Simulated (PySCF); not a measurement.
# A small calculation by hand: oscillator strength and radiative lifetime

Al2(mu-OH)2(Br)4 (Al2Br4H2O2), SMILES [Al]([OH])([Br])[Br].[Al]([Br])([OH])[Br] (of the two monomers; the molecule is their bridged dimer), neutral, multiplicity 1.

The structure is a stationary point at B3LYP-D3(BJ)/def2-SVP. A frequency run showed that this geometry is not a minimum. The isomer is the one that the SMILES or the coordinates give; other isomers of the formula were not compared. The values are those of a single conformer.

TDA-LC-ωPBE/def2-SVP in PySCF puts the first singlet state with f over 0.02 at 7.62 eV (vertical), with the transition dipole (0.000, -0.592, 0.000) in atomic units.

Problem. Find the oscillator strength, the wavelength and the radiative lifetime that this transition would have in vacuum if emission retraced absorption.

Solution. 
|μ|² = 0.3505 au, so |μ| = 1.50 D. ΔE = 7.62/27.211 = 0.2800 hartree. f = (2/3) ΔE |μ|² = 0.065 (the program prints 0.065).
λ = 1239.84/7.62 = 163 nm; ν = 61459 cm⁻¹.
Einstein's coefficient A = 0.6670 ν² f s⁻¹ (ν in cm⁻¹) = 1.6e8 s⁻¹, so τ = 1/A = 6.1 ns. This state is S2; the lower singlet has f = 0.000. The figure is the radiative limit of this one transition; relaxation, internal conversion, crossing to triplets and a medium change what is measured.
